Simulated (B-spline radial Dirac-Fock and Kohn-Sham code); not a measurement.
Form factor and incoherent scattering function of Ar⁺

System: argon as Ar⁺, configuration [Ne] 3s1 3p6 (an excited configuration).

Level of theory: Dirac-Fock orbitals of the configuration average with a finite nucleus; a radial finite-basis atomic code. f₀ is the Fourier transform of the spherical electron density, S the Waller-Hartree incoherent function, and s = sin θ/λ. The electron scattering factor follows from the Mott-Bethe formula f_e = 0.023934 Å⁻¹·(Z − f₀)/s².

| s (Å⁻¹) | f₀ | S | f_e (Å) |
| --- | --- | --- | --- |
| 0 | 17.000 | 0.000 | – |
| 0.05 | 16.627 | 0.560 | 13.145 |
| 0.1 | 15.613 | 1.927 | 5.713 |
| 0.15 | 14.216 | 3.481 | 4.025 |
| 0.2 | 12.722 | 4.813 | 3.158 |
| 0.25 | 11.346 | 5.851 | 2.548 |
| 0.3 | 10.194 | 6.683 | 2.076 |
| 0.35 | 9.283 | 7.391 | 1.703 |
| 0.4 | 8.581 | 8.017 | 1.409 |
| 0.45 | 8.037 | 8.574 | 1.178 |
| 0.5 | 7.598 | 9.075 | 0.996 |
| 0.6 | 6.888 | 9.951 | 0.739 |
| 0.7 | 6.256 | 10.725 | 0.574 |
| 0.8 | 5.636 | 11.429 | 0.462 |
| 0.9 | 5.029 | 12.069 | 0.383 |
| 1 | 4.453 | 12.637 | 0.324 |
| 1.1 | 3.925 | 13.133 | 0.278 |
| 1.2 | 3.458 | 13.558 | 0.242 |
| 1.4 | 2.713 | 14.225 | 0.187 |
| 1.6 | 2.195 | 14.701 | 0.148 |
| 1.8 | 1.848 | 15.049 | 0.119 |
| 2 | 1.618 | 15.314 | 0.098 |
| 2.5 | 1.302 | 15.787 | 0.064 |
| 3 | 1.121 | 16.125 | 0.045 |
| 3.5 | 0.972 | 16.380 | 0.033 |
| 4 | 0.833 | 16.568 | 0.026 |
| 5 | 0.595 | 16.796 | 0.017 |
| 6 | 0.417 | 16.904 | 0.012 |

f₀ starts at the number of electrons, 17, and has fallen to half at s ≈ 0.41 Å⁻¹. The sum of ⟨r²⟩ over the electrons is 20.76 bohr². For an ion f_e diverges as s goes to zero, because of the net charge.

Values without a named source are computed, but for edge energies of neutral atoms, which are taken from tables.
